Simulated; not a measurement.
Polarisability of the rutherfordium ion Rf6+, [Rn] 5f12, at imaginary frequency. All-electron calculation, scalar-relativistic Kohn-Sham, LB94 model potential, spin-unpolarised, spherical densities, finite nucleus; Fermi nuclear charge, rms radius 5.95 fm (estimated from 0.836 A^(1/3) + 0.57 fm). Program: a radial shooting solver on a logarithmic mesh with Libxc functionals. Response by self-consistent Sternheimer equations with the Hartree and adiabatic LDA kernel, the relativistic mass of each level held fixed and spin-orbit coupling left out.

w (hartree),alpha1(iw) (bohr^3)
0.00266,3.196
0.0143,3.196
0.0360,3.195
0.0697,3.192
0.118,3.185
0.186,3.169
0.280,3.136
0.413,3.068
0.605,2.938
0.892,2.696
1.35,2.285
2.12,1.695
3.59,1.026
6.94,0.4510
17.5,0.1091

Static values: alpha1 = 3.196 bohr^3 (0.4736 angstrom^3; uncoupled 6.103). C6 = 18.07, triple-dipole C9 = 40.83 atomic units. One-pole (London) frequency 4 C6 / (3 alpha1^2) = 2.359 hartree, against 3.887 for minus the highest occupied eigenvalue.

Run time: the run behind this took 1 s on one thread (processor not recorded).
